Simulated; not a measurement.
One geometry of RuCO tetrabenzoporphyrin (C₃₇H₂₀N₄ORu), several levels of theory.

```yaml
crystal:
  periodic: [false, false, false]
  atoms:
    - {symbol: C, position_ang: [0.695904, 6.685326, -0.120453]}
    - {symbol: C, position_ang: [-0.719122, 6.682977, -0.120613]}
    - {symbol: C, position_ang: [-1.437844, 5.481930, -0.097852]}
    - {symbol: C, position_ang: [-0.716530, 4.275281, -0.071493]}
    - {symbol: C, position_ang: [0.701309, 4.277632, -0.071443]}
    - {symbol: C, position_ang: [1.418611, 5.486674, -0.097605]}
    - {symbol: C, position_ang: [1.113050, 2.882461, -0.044006]}
    - {symbol: C, position_ang: [2.434996, 2.443465, -0.040099]}
    - {symbol: C, position_ang: [2.878358, 1.122979, -0.044692]}
    - {symbol: N, position_ang: [2.066962, 0.003285, -0.035639]}
    - {symbol: C, position_ang: [2.882055, -1.113709, -0.045596]}
    - {symbol: C, position_ang: [2.443039, -2.435649, -0.041612]}
    - {symbol: C, position_ang: [1.122558, -2.879032, -0.045292]}
    - {symbol: N, position_ang: [0.002860, -2.067664, -0.035761]}
    - {symbol: C, position_ang: [-1.114138, -2.882760, -0.044777]}
    - {symbol: C, position_ang: [-2.436074, -2.443719, -0.040108]}
    - {symbol: C, position_ang: [-2.879480, -1.123240, -0.043639]}
    - {symbol: N, position_ang: [-2.068086, -0.003555, -0.034653]}
    - {symbol: C, position_ang: [-2.883165, 1.113455, -0.043152]}
    - {symbol: C, position_ang: [-2.444122, 2.435385, -0.039265]}
    - {symbol: C, position_ang: [-1.123638, 2.878753, -0.043857]}
    - {symbol: N, position_ang: [-0.003946, 2.067360, -0.034731]}
    - {symbol: C, position_ang: [-4.278362, 0.701741, -0.069537]}
    - {symbol: C, position_ang: [-5.487416, 1.419076, -0.094108]}
    - {symbol: C, position_ang: [-6.686114, 0.696404, -0.115564]}
    - {symbol: C, position_ang: [-6.683791, -0.718622, -0.115938]}
    - {symbol: C, position_ang: [-5.482732, -1.437379, -0.094848]}
    - {symbol: C, position_ang: [-4.276032, -0.716105, -0.069882]}
    - {symbol: C, position_ang: [-0.702392, -4.277936, -0.072263]}
    - {symbol: C, position_ang: [-1.419659, -5.487010, -0.097932]}
    - {symbol: C, position_ang: [-0.696916, -6.685655, -0.120185]}
    - {symbol: C, position_ang: [0.718111, -6.683277, -0.120304]}
    - {symbol: C, position_ang: [1.436799, -5.482200, -0.098234]}
    - {symbol: C, position_ang: [0.715453, -4.275562, -0.072477]}
    - {symbol: C, position_ang: [4.277219, -0.701968, -0.073456]}
    - {symbol: C, position_ang: [5.486243, -1.419268, -0.100486]}
    - {symbol: C, position_ang: [6.684894, -0.696555, -0.123265]}
    - {symbol: C, position_ang: [6.682556, 0.718473, -0.122500]}
    - {symbol: C, position_ang: [5.481522, 1.437192, -0.098997]}
    - {symbol: C, position_ang: [4.274873, 0.715871, -0.072773]}
    - {symbol: H, position_ang: [1.233784, 7.645248, -0.138544]}
    - {symbol: H, position_ang: [-1.260180, 7.641107, -0.138876]}
    - {symbol: H, position_ang: [-2.538491, 5.490252, -0.099274]}
    - {symbol: H, position_ang: [2.519227, 5.498663, -0.098767]}
    - {symbol: H, position_ang: [3.210798, 3.221831, -0.047602]}
    - {symbol: H, position_ang: [3.221386, -3.211458, -0.049580]}
    - {symbol: H, position_ang: [-3.211868, -3.222076, -0.047455]}
    - {symbol: H, position_ang: [-3.222488, 3.211177, -0.046486]}
    - {symbol: H, position_ang: [-5.499369, 2.519690, -0.095002]}
    - {symbol: H, position_ang: [-7.646046, 1.234315, -0.132282]}
    - {symbol: H, position_ang: [-7.641957, -1.259659, -0.132957]}
    - {symbol: H, position_ang: [-5.491085, -2.538026, -0.096379]}
    - {symbol: H, position_ang: [-2.520273, -5.499030, -0.099131]}
    - {symbol: H, position_ang: [-1.234770, -7.645600, -0.137787]}
    - {symbol: H, position_ang: [1.259202, -7.641402, -0.137952]}
    - {symbol: H, position_ang: [2.537448, -5.490479, -0.099593]}
    - {symbol: H, position_ang: [5.498209, -2.519882, -0.102408]}
    - {symbol: H, position_ang: [7.644806, -1.234427, -0.142028]}
    - {symbol: H, position_ang: [7.640685, 1.259539, -0.140638]}
    - {symbol: H, position_ang: [5.489858, 2.537843, -0.099697]}
    - {symbol: Ru, position_ang: [-0.000540, -0.000208, 0.122485]}
    - {symbol: C, position_ang: [-0.000675, -0.001120, 1.897202]}
    - {symbol: O, position_ang: [-0.001073, -0.001954, 3.068640]}
basis:
  gaussian: {orbitals: def2-SVP, fitting: {mean_field: def2-universal-jkfit}, initial_orbitals: start.molden}
hamiltonian: {xc: pbe, dispersion: d4}
scf: {omitted_lower_state_checks: [starts]}
output: {orbitals: {seedname: orbitals}}
```

The file start.molden holds the orbitals of an earlier run on this structure, at another level or in another basis.

```sh
$ dft run in.yaml --threads 5 --pin off --events-out ev --progress --plain --max-ram 66560MiB --backend cuda --devices 0, --max-vram 37GiB
```

Output, abridged:

```
Functional definition: PBE
3775 factors; integrals over basis functions are off by at most 2.1e-1 eV
mean field evaluation 1: about -49200.5892 eV, gradient 1.7e1 eV
mean field evaluation 2: about -49201.2218 eV, gradient 6.4e-1 eV
mean field evaluation 4: about -49201.2259 eV, gradient 4.2e-3 eV
mean field -49201.22587754 eV, -1808.1117012111 hartree, gradient 2.3e-5 eV, S^2 0.000000; 0 other end points of the search recorded, 0 dependent functions left out
reference -49201.22597145 eV, -1808.1117046621 hartree; 147, 147 occupied and 572, 572 virtual orbitals, 3775 factors
Total energy: -49204.68070505 eV, -1808.2386637803 hartree
Checks for a lower state left out: starts
```

Hardware: 5 threads of AMD EPYC 7R13 on a shared host and a share (37 GiB) of an NVIDIA H100 80GB HBM3. Wall time 8 s.

First input, but with `gaussian: {orbitals: def2-TZVP, fitting: {mean_field: def2-universal-jkfit}, initial_orbitals: start.molden}` (abridged; 17 s):

```
Functional definition: PBE
mean field -49250.49400829 eV, -1809.9222716209 hartree, gradient 2.6e-5 eV, S^2 0.000000
Total energy: -49253.94885815 eV, -1810.0492350114 hartree
Checks for a lower state left out: starts
```

First input, but with `hamiltonian: {xc: {name: B2PLYP}}`, `output: {forces: true}` (abridged; 47 s):

```
Functional definition: B2PLYP
mean field -49147.43169971 eV, -1806.1348016387 hartree, gradient 3.5e-6 eV, S^2 0.000000
42 core orbitals not correlated: weight in the atoms' cores, before any rotation towards them, 1.000 or more for the frozen orbitals, at most 0.000 for the correlated occupied ones
second order -207.22081585 eV of doubles, -0.00000000 eV of singles
Total energy: -49203.38174729 eV, -1808.1909279629 hartree
Atom 0 force     0.084895     0.024585    -0.000235 eV/Å
Atom 1 force    -0.084914     0.024257    -0.000242 eV/Å
Atom 2 force    -0.072062     0.084478    -0.000653 eV/Å
Atom 3 force     0.202880     0.066844    -0.001754 eV/Å
Atom 4 force    -0.203144     0.066265    -0.001962 eV/Å
Atom 5 force     0.071872     0.084768    -0.000751 eV/Å
Atom 6 force     0.004825    -0.110948     0.008166 eV/Å
Atom 7 force     0.055764     0.055925    -0.006834 eV/Å
Atom 8 force    -0.111040     0.004367     0.008167 eV/Å
Atom 9 force     0.301711     0.000612    -0.081053 eV/Å
Atom 10 force    -0.111109    -0.004885     0.008151 eV/Å
Atom 11 force     0.056050    -0.055819    -0.006680 eV/Å
Atom 12 force     0.004401     0.111020     0.008336 eV/Å
Atom 13 force     0.000504    -0.301735    -0.081194 eV/Å
Atom 14 force    -0.004943     0.111244     0.008261 eV/Å
Atom 15 force    -0.055808    -0.056202    -0.006483 eV/Å
Atom 16 force     0.111085    -0.004513     0.008220 eV/Å
Atom 17 force    -0.301817    -0.000484    -0.081003 eV/Å
Atom 18 force     0.111159     0.004744     0.008176 eV/Å
Atom 19 force    -0.056091     0.055743    -0.006631 eV/Å
Atom 20 force    -0.004491    -0.111005     0.007996 eV/Å
Atom 21 force    -0.000573     0.301672    -0.080916 eV/Å
Atom 22 force    -0.066291    -0.203301    -0.001766 eV/Å
Atom 23 force    -0.084657     0.071795    -0.000680 eV/Å
Atom 24 force    -0.024604     0.084845    -0.000216 eV/Å
Atom 25 force    -0.024353    -0.084929    -0.000306 eV/Å
Atom 26 force    -0.084470    -0.072115    -0.000827 eV/Å
Atom 27 force    -0.066859     0.203062    -0.001663 eV/Å
Atom 28 force     0.203295    -0.066194    -0.001724 eV/Å
Atom 29 force    -0.071805    -0.084704    -0.000699 eV/Å
Atom 30 force    -0.084860    -0.024601    -0.000379 eV/Å
Atom 31 force     0.084857    -0.024343    -0.000384 eV/Å
Atom 32 force     0.072117    -0.084434    -0.000775 eV/Å
Atom 33 force    -0.203003    -0.066958    -0.001871 eV/Å
Atom 34 force     0.066149     0.203116    -0.001793 eV/Å
Atom 35 force     0.084750    -0.071746    -0.000747 eV/Å
Atom 36 force     0.024539    -0.084835    -0.000336 eV/Å
Atom 37 force     0.024285     0.084875    -0.000222 eV/Å
Atom 38 force     0.084467     0.072112    -0.000686 eV/Å
Atom 39 force     0.067041    -0.202859    -0.002062 eV/Å
Atom 40 force    -0.151650    -0.271660     0.004698 eV/Å
Atom 41 force     0.152517    -0.271141     0.004798 eV/Å
Atom 42 force     0.308966     0.009340     0.000226 eV/Å
Atom 43 force    -0.309079     0.008284     0.000008 eV/Å
Atom 44 force    -0.201305    -0.201925     0.001893 eV/Å
Atom 45 force    -0.201723     0.201227     0.002083 eV/Å
Atom 46 force     0.200913     0.201576     0.001896 eV/Å
Atom 47 force     0.201793    -0.200965     0.001883 eV/Å
Atom 48 force    -0.008343    -0.308990     0.000003 eV/Å
Atom 49 force     0.271711    -0.151738     0.004222 eV/Å
Atom 50 force     0.271181     0.152529     0.004302 eV/Å
Atom 51 force    -0.009352     0.308972     0.000323 eV/Å
Atom 52 force     0.309017    -0.008288     0.000280 eV/Å
Atom 53 force     0.151613     0.271659     0.004522 eV/Å
Atom 54 force    -0.152624     0.271162     0.004491 eV/Å
Atom 55 force    -0.309027    -0.009423     0.000173 eV/Å
Atom 56 force     0.008344     0.309043     0.000406 eV/Å
Atom 57 force    -0.271622     0.151615     0.004925 eV/Å
Atom 58 force    -0.271154    -0.152564     0.004712 eV/Å
Atom 59 force     0.009320    -0.309083    -0.000094 eV/Å
Atom 60 force     0.000375     0.000206     0.423871 eV/Å
Atom 61 force    -0.000316    -0.000324     0.440997 eV/Å
Atom 62 force     0.000692     0.000770    -0.602562 eV/Å
Dipole moment:     0.000002     0.000150    -0.341694 e Å
Checks for a lower state left out: starts
```

Geometry: PBE-D4/def2-SVP.

In the def2 sets Ru takes a core potential; there is no spin–orbit coupling. Correlated methods freeze 42 core orbitals; core or outer-core shells of Ru are correlated, in sets that lack core-valence functions. Single mean-field runs in def2-SVP, def2-TZVP are fitted with def2-universal-jkfit. The restricted singlet is unstable towards broken spin symmetry in Hartree–Fock (as tested in another run); at PBE-D4/def2-SVP, PBE-D4/def2-TZVP, B2PLYP/def2-SVP this wasn't settled.
